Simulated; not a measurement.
Reactions of `C#[C][Hf]([F])([Cl])[Cl]`.

Calculated with an electronic-structure code (gas phase, PBE0-D4/def2-TZVP geometries, no zero-point term in ΔE). CCSD(T)/CBS is the MP2 limit (def2-TZVPP, def2-QZVPP) plus CCSD(T) − MP2 in def2-TZVPP, frozen cores. This one scheme is used for every species. def2 core potentials past Kr. For Ge, Hf, Mg, Zr outer-core shells are correlated without core-valence functions, which leaves a few kJ/mol of doubt a bond. Scalar relativity is left out up to krypton. One conformer a species, not always the lowest.

(1) Order these by ΔE at CCSD(T)/CBS, lowest first. (An estimate is asked.)
A. `C#[C][Hf]([F])([Cl])[Cl]` + `CC(C)[NH][Zr]([Cl])([Cl])[Cl]` → `CC(C)[NH][Hf]([F])([Cl])[Cl]` + `C#[C][Zr]([Cl])([Cl])[Cl]`
B. `C#[C][Hf]([F])([Cl])[Cl]` + `C[CH](C)[Mg][Cl]` → `C#[C][Hf]([Cl])([Cl])[Cl]` + `C[CH](C)[Mg][F]`
C. `C#[C][Hf]([F])([Cl])[Cl]` + `[NH2][AlH][OH]` → `[OH][Hf]([F])([Cl])[Cl]` + `C#[C][AlH][NH2]`
D. `C#[C][Hf]([F])([Cl])[Cl]` + `[NH2][GeH2][OH]` → `[NH2][Hf]([F])([Cl])[Cl]` + `C#[C][GeH2][OH]`

Largest T1 diagnostic: 0.016, for `C#[C][Zr]([Cl])([Cl])[Cl]`.

Answers

(1) D (-48.8 kJ/mol), C (-37.3 kJ/mol), A (+11.6 kJ/mol), B (+38.5 kJ/mol).

Wall-clock times of runs on species here: PBE0-D4/def2-TZVP vibrational analysis (13 runs), 62 s to 3.9 min each. They ran on 2 to 4 threads of various AMD EPYC, Arm Neoverse and Intel Xeon processors (where recorded), plus one NVIDIA H100 GPU for 2 of the runs. Some shared hosts and GPUs; development build.
